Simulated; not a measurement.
All-electron atom: the protactinium ion Pa24+ in [Kr] 4d10 4f14 5s2 5p5.

Calculated with a radial shooting solver on a logarithmic mesh with Libxc functionals: scalar-relativistic Kohn-Sham, SCAN, spin-polarised, spherical densities, finite nucleus; open shells are filled with parallel spins first (spin-orbit coupling, left out, can overturn this in heavy ions); meta-GGA in the generalised Kohn-Sham scheme; Fermi nuclear charge, rms radius 5.6995 fm.

Energy parts (Ry):
| part | energy |
|---|---|
| total | -53946.3045 |
| kinetic | 63160.0223 |
| electron-nucleus | -133361.3911 |
| Hartree | 17137.8077 |
| exchange-correlation | -882.7435 |

Orbitals (lengths in bohr, moments of r in powers of bohr):
\begin{tabular}{lrrrr}
orbital & occ. & eigenvalue (Ry) & <1/r> & <r^2> \\ \hline
1s up & 1 & -8350.194 & 120.2 & 0.0002701 \\
1s down & 1 & -8350.172 & 120.2 & 0.0002701 \\
2s up & 1 & -1592.968 & 28.37 & 0.004036 \\
2s down & 1 & -1592.954 & 28.37 & 0.004036 \\
2p up & 3 & -1336.047 & 23.83 & 0.003589 \\
2p down & 3 & -1336.025 & 23.83 & 0.003589 \\
3s up & 1 & -433.5517 & 10.48 & 0.02579 \\
3s down & 1 & -433.5337 & 10.48 & 0.02579 \\
3p up & 3 & -361.6693 & 9.198 & 0.02755 \\
3p down & 3 & -361.6488 & 9.198 & 0.02755 \\
3d up & 5 & -298.0601 & 8.537 & 0.02294 \\
3d down & 5 & -298.0373 & 8.537 & 0.02294 \\
4s up & 1 & -141.0298 & 4.581 & 0.1185 \\
4s down & 1 & -141.0059 & 4.580 & 0.1186 \\
4p up & 3 & -117.2989 & 4.057 & 0.1372 \\
4p down & 3 & -117.2808 & 4.056 & 0.1372 \\
4d up & 5 & -92.95080 & 3.675 & 0.1487 \\
4d down & 5 & -92.92599 & 3.675 & 0.1486 \\
4f up & 7 & -67.17369 & 3.347 & 0.1453 \\
4f down & 7 & -67.14131 & 3.348 & 0.1452 \\
5s up & 1 & -60.44034 & 2.175 & 0.4640 \\
5s down & 1 & -60.19670 & 2.183 & 0.4620 \\
5p up & 3 & -52.30141 & 1.952 & 0.5494 \\
5p down & 2 & -52.05893 & 1.953 & 0.5497 \\
\end{tabular}

The highest occupied level is 5p down at -708.30 eV. The spin density at the nucleus is -33.93 e/bohr^3 (1s -5.54, 2s 2.53, 3s 11.21, 4s 22.80, 5s -64.93). The density falls to 0.001 e/bohr^3 at r = 1.57 bohr. For comparison, the ionisation energy in NIST's Atomic Spectra Database is 720 eV (theoretical). In exact Kohn-Sham theory the highest level is minus the ionisation energy, but local and semilocal functionals leave it too shallow, through self-interaction and a potential that decays too fast; potentials with the right tail come closer. Spin moment in Bohr magnetons: 1.

The calculation behind this took 0.22 s on one thread (processor not recorded).
